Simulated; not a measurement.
Kr I, 36 electrons, occupied as [Kr]. All-electron calculation, Dirac Kohn-Sham, AM05, spin-unpolarised, spherical densities, finite nucleus; Fermi nuclear charge, rms radius 4.1884 fm. Program: a radial shooting solver on a logarithmic mesh with Libxc functionals.

Unscreened Slater integrals over Kohn-Sham orbitals (hartree). Large and small components are both included.

integral,value
"F0(4p3/2,4p3/2)",0.46320
"F2(4p3/2,4p3/2)",0.23745
"F0(4p3/2,4p1/2)",0.46886
"G2(4p3/2,4p1/2)",0.24022
"F0(4p3/2,4s1/2)",0.50970
"G1(4p3/2,4s1/2)",0.33034
"F0(4p3/2,3d5/2)",0.61312
"F2(4p3/2,3d5/2)",0.11942
"G1(4p3/2,3d5/2)",0.038486
"G3(4p3/2,3d5/2)",0.035580
"F0(4p1/2,4p1/2)",0.47475
"F0(4p1/2,4s1/2)",0.51738
"G1(4p1/2,4s1/2)",0.33986
"F0(4p1/2,3d5/2)",0.62694
"G3(4p1/2,3d5/2)",0.037706
"F0(4s1/2,4s1/2)",0.57389
"F0(4s1/2,3d5/2)",0.73681
"G2(4s1/2,3d5/2)",0.060671
"F0(3d5/2,3d5/2)",1.6443
"F2(3d5/2,3d5/2)",0.78992
"F4(3d5/2,3d5/2)",0.49750

Time and hardware: the run behind this took 0.16 s of wall time on one thread of Arm Neoverse N1. The host was shared with other jobs.
